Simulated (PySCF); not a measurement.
Method used: delta-SCF UKS SCAN, pcX-2 on the ionised atom, pcseg-1 elsewhere, spin-free X2C in PySCF 2.14.0. Geometries: GFN2-xTB; isolated species, one conformer each. Kα1 is taken as the energy difference of the 1s-hole and 2p3/2-hole states at the ground state's geometry. Spin–orbit and ligand-field terms were added within each 2p shell after the spin-free SCF.

```tsv
site	Si 2p3/2 (eV)
silicon in `C=C/C=N/[SiH2]N`	106.56
silicon in `C[C@@H](C#N)[SiH2]N`	107.18
silicon in `N([SiH2]N)CC#C`	106.80
```

Q: What are the Si 1s binding energies, and the Kα1 emission energies that follow?

A: 
```csv
site,bonded to,1s (eV),2p3/2 (eV),Kα1 = 1s − 2p3/2 (eV)
silicon in `C=C/C=N/[SiH2]N`,2 N and 2 H,1846.50,106.56,1739.94
silicon in `N([SiH2]N)CC#C`,2 N and 2 H,1846.72,106.80,1739.92
silicon in `C[C@@H](C#N)[SiH2]N`,"N, C and 2 H",1847.03,107.18,1739.85
```

Ranges: 1s 0.53 eV, 2p3/2 0.62 eV, Kα1 0.09 eV.

Run times: 3 timed runs behind this (inputs of 14 atoms) needed 2.6 to 2.9 min of wall time each, on one thread of Arm Neoverse N1. The hosts were shared, so the times are rough.
